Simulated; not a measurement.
Relaxation of a periodic cell of 21 atoms, B$_{9}$H$_{2}$N$_{9}$O (surface hBN monolayer, adsorbate H2O), to a largest force component of 0.03 eV/Å in at most 60 steps.

Computed with DFT PBE, scalar-relativistic, plane waves, PAW. Settings: cutoff 420 eV, k mesh 2x2x1, gaussian smearing 0.05 eV, no spin polarisation.

```xyz
21
Lattice="7.5300 0.0000 0.0000 -3.7650 6.5212 0.0000 0.0000 0.0000 13.0000" Properties=species:S:1:pos:R:3
B 0.000 0.000 1.000
N 1.255 0.725 1.000
B -1.255 2.174 1.000
N 0.000 2.898 1.000
B -2.510 4.347 1.000
N -1.255 5.072 1.000
B 2.510 0.000 1.000
N 3.765 0.725 1.000
B 1.255 2.174 1.000
N 2.510 2.898 1.000
B 0.000 4.347 1.000
N 1.255 5.072 1.000
B 5.020 0.000 1.000
N 6.275 0.725 1.000
B 3.765 2.174 1.000
N 5.020 2.898 1.000
B 2.510 4.347 1.000
N 3.765 5.072 1.000
O 1.837 0.319 2.340
H 1.987 -0.607 2.540
H 2.669 0.752 2.540
```

Task: Where does it end, and by what steps?

Result: The run converged. The force dipped under the threshold on the way, but the program's further checks kept it going. Limits of this set-up: slab without dipole correction, no dispersion correction for a molecule that may bind weakly. After 44 steps the energy has fallen by 8.792 eV; H20 moved furthest, 2.79 Å. The start is strongly strained (largest force component 16 eV/Å), so its close contacts needn't be bonds. Parted: N2–O19, B7–O19.

```json
{"step": "0", "energy less start (eV)": "0.0000", "largest force component (eV/Å)": "15.782", "accepted": "yes"}
{"step": "2", "energy less start (eV)": "-6.9976", "largest force component (eV/Å)": "2.784", "accepted": "yes"}
{"step": "4", "energy less start (eV)": "-8.0339", "largest force component (eV/Å)": "1.057", "accepted": "yes"}
{"step": "6", "energy less start (eV)": "-8.5266", "largest force component (eV/Å)": "0.492", "accepted": "yes"}
{"step": "8", "energy less start (eV)": "-8.7237", "largest force component (eV/Å)": "0.171", "accepted": "yes"}
{"step": "10", "energy less start (eV)": "-8.7637", "largest force component (eV/Å)": "0.073", "accepted": "yes"}
{"step": "12", "energy less start (eV)": "-8.7683", "largest force component (eV/Å)": "0.236", "accepted": "yes"}
{"step": "14", "energy less start (eV)": "-8.7700", "largest force component (eV/Å)": "0.075", "accepted": "yes"}
{"step": "16", "energy less start (eV)": "-8.7709", "largest force component (eV/Å)": "0.032", "accepted": "yes"}
{"step": "18", "energy less start (eV)": "-8.7725", "largest force component (eV/Å)": "0.194", "accepted": "yes"}
{"step": "20", "energy less start (eV)": "-8.7759", "largest force component (eV/Å)": "0.118", "accepted": "yes"}
{"step": "22", "energy less start (eV)": "-8.7628", "largest force component (eV/Å)": "1.037", "accepted": "no"}
{"step": "24", "energy less start (eV)": "-8.7779", "largest force component (eV/Å)": "0.317", "accepted": "yes"}
{"step": "26", "energy less start (eV)": "-8.7807", "largest force component (eV/Å)": "0.137", "accepted": "yes"}
{"step": "28", "energy less start (eV)": "-8.7842", "largest force component (eV/Å)": "0.136", "accepted": "yes"}
{"step": "30", "energy less start (eV)": "-8.7879", "largest force component (eV/Å)": "0.215", "accepted": "yes"}
{"step": "32", "energy less start (eV)": "-8.7898", "largest force component (eV/Å)": "0.009", "accepted": "yes"}
{"step": "34", "energy less start (eV)": "-8.7905", "largest force component (eV/Å)": "0.045", "accepted": "yes"}
{"step": "36", "energy less start (eV)": "-8.7909", "largest force component (eV/Å)": "0.158", "accepted": "yes"}
{"step": "38", "energy less start (eV)": "-8.7912", "largest force component (eV/Å)": "0.033", "accepted": "yes"}
{"step": "40", "energy less start (eV)": "-8.7912", "largest force component (eV/Å)": "0.159", "accepted": "no"}
{"step": "42", "energy less start (eV)": "-8.7918", "largest force component (eV/Å)": "0.059", "accepted": "yes"}
{"step": "44", "energy less start (eV)": "-8.7919", "largest force component (eV/Å)": "0.029", "accepted": "yes"}
```

```xyz
21
Lattice="7.5300 0.0000 0.0000 -3.7650 6.5212 0.0000 0.0000 0.0000 13.0000" Properties=species:S:1:pos:R:3
B -0.212 -0.064 0.739
N 1.043 0.661 0.737
B -1.467 2.110 0.743
N -0.212 2.834 0.740
B -2.723 4.284 0.741
N -1.467 5.008 0.742
B 2.294 -0.065 0.752
N 3.553 0.661 0.783
B 1.043 2.110 0.742
N 2.298 2.834 0.740
B -0.213 4.283 0.744
N 1.043 5.008 0.746
B 4.811 -0.065 0.752
N 6.063 0.661 0.743
B 3.553 2.114 0.752
N 4.808 2.834 0.741
B 2.299 4.283 0.742
N 3.553 5.008 0.739
O 3.201 0.826 4.140
H 3.664 0.140 4.646
H 3.449 0.650 3.216
```

Whether the end is a true minimum wasn't checked by a vibrational analysis.

The run took 6.3 min on 1 thread of Arm Neoverse V1, with other jobs on the host, peak memory 0.74 GiB.
